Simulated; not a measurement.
Task: The mean radii <r> (bohr) of the occupied orbitals of an atom or ion are listed with their occupations. Method: scalar-relativistic Kohn-Sham, r2SCAN, spin-polarised, spherical densities, finite nucleus; meta-GGA in the generalised Kohn-Sham scheme; Fermi nuclear charge, rms radius of each element as measured or else 0.836 A^(1/3) + 0.57 fm; computed with a radial shooting solver on a logarithmic mesh with Libxc functionals.

orbital  occ.      <r>
1s up       1  0.01504
1s down     1  0.01504
2s up       1  0.06324
2s down     1  0.06324
2p up       3  0.05800
2p down     3  0.05800
3s up       1   0.1630
3s down     1   0.1630
3p up       3   0.1659
3p down     3   0.1659
3d up       5   0.1506
3d down     5   0.1506
4s up       1   0.3565
4s down     1   0.3565
4p up       3   0.3813
4p down     3   0.3812
4d up       5   0.3986
4d down     5   0.3985
4f up       7   0.4073
4f down     7   0.4072
5s up       1   0.7709
5s down     1   0.7713
5p up       3   0.8713
5p down     3   0.8714
5d up       5    1.075
5d down     5    1.069
6s up       1    1.825
6s down     1    1.808
6p up       3    2.232
6p down     1    2.246

Name the element and its charge. Open shells, if any, are filled with parallel spins first.

Result: Z = 86, radon, charge +2: Rn2+ in [Hg] 6p4. The 1s radius gives Z: for a bare nucleus <r> = (2 gamma + 1)/(2Z) with gamma = sqrt(1 - (Z/c)^2), 0.01487 bohr for Z = 86, and screening makes it slightly larger (0.01504 here). The occupations add up to 84, and the charge is Z minus that.

The calculation behind this took 0.26 s (wall time) on one thread (processor not recorded).
